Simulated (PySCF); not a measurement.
Excitations are Tamm–Dancoff values on a coarser integration grid. The basis has no diffuse functions, so Rydberg states are missing or too high.

Species: C6H4F4Si2, SMILES `F[Si]1(F)C=CC2=C1C=C[Si]2(F)F` (charge 0, multiplicity 1).

Q: Give the adiabatic ionisation energy (no zero-point term), S1 excitation (TDA), hole reorganisation energy (four-point), dipole moment and HOMO–LUMO gap at the level PBE-D3(BJ)/def2-TZVP // PBE-D3(BJ)/def2-SVP (PySCF).

A: 
The adiabatic ionisation energy (no zero-point term) is 8.35 eV and the S1 excitation (TDA) is 2.92 eV. The hole reorganisation energy (four-point) is 0.492 eV, the dipole moment comes out as 0.00 D and the HOMO–LUMO gap is 1.93 eV.
